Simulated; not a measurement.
Values are calculated unless marked as measured or tabulated.
Kinetic energies: the exact non-interacting value of the Kohn-Sham orbitals and orbital-free approximations, as 100 (|E| - |E exact|)/|E exact|, negative where the magnitude is too small. Species: Cl2+ [Ne] 3s2 3p3; No [Rn] 5f14 7s2; Re [Xe] 4f14 5d5 6s2. Level of theory: non-relativistic Kohn-Sham, exchange-only LDA, spin-polarised, spherical densities, point nucleus (a radial shooting solver on a logarithmic mesh with Libxc functionals). Every spin shell is full or empty, so the densities are truly spherical. Functionals are evaluated on that one density, not self-consistently.

functional          Cl2+       No       Re
exact (hartree)  456.103  32772.3  15772.7
Thomas-Fermi       -7.19    -4.26    -4.75
von Weizsacker    -40.23   -67.41   -63.82
TF + vW/9          -0.55    -0.64    -0.73
TF + vW/5          +4.77    +2.26    +2.49
Perdew 92          -0.53    -0.63    -0.72
Thakkar            -0.08    -0.84    -0.80
Pearson            -1.51    -0.76    -0.89
PG1               +24.24   +11.29   +12.68
DePristo-Kress     +0.06    -0.20    -0.23

Run times: 3 timed runs behind this took 0.08 to 0.25 s of wall time each, on one thread (processor not recorded).
